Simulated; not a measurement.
Input (r2SCAN/def2-TZVPD):

Input:
```yaml
crystal:
  periodic: [false, false, false]
  atoms:
    - {symbol: Ga, position_ang: [-0.00000000, -0.00000000, -0.40510264]}
    - {symbol: F, position_ang: [0.00000000, 0.00000000, 1.39535353]}
basis:
  gaussian:
    orbitals: def2-TZVPD
hamiltonian:
  xc: {name: r2SCAN}
output: {forces: true}
```

Output:

```
WARN dft: RAYON_NUM_THREADS=1 ignored (pool sized by the plan → 1); use --threads N
Functional definition: r2SCAN
integrals: 0.02 GiB planned
573 factors; their error is unknown
mean field: 0.21 GiB planned
mean field evaluation 1: about -55092.8323 eV, gradient 4.7e1 eV
mean field evaluation 2: about -55002.7672 eV, gradient 2.2e2 eV
mean field evaluation 4: about -55095.9491 eV, gradient 1.1e1 eV
mean field evaluation 8: about -55096.0778 eV, gradient 9.2e-2 eV
mean field -55096.07778292 eV, -2024.7435130594 hartree, gradient 5.8e-5 eV, S^2 0.000000; 0 other end points of the search recorded, 0 dependent functions left out
the calculation of the forces begins
reference -55096.07779531 eV, -2024.7435135147 hartree; 20, 20 occupied and 74, 74 virtual orbitals, 573 factors
Total energy: -55096.07779531 eV, -2024.7435135147 hartree
Atom 0 at    -0.000000    -0.000000    -0.405103 Å, force    -0.000000    -0.000000     0.332039 eV/Å
Atom 1 at     0.000000     0.000000     1.395354 Å, force     0.000000    -0.000000    -0.332039 eV/Å
Dipole moment:    -0.000000     0.000000    -0.467885 e Å
```
